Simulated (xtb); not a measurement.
Sb, quartet.

xtb was given this input:
```
$ xtb mol.xyz --gfn 1 --uhf 3 --alpb chcl3 --json

# file mol.xyz
1

Sb     0.00000000     0.00000000     0.00000000
```

Task: What total energy does GFN1-xTB with ALPB(chcl3) give?

Result: -2.350080 Ha
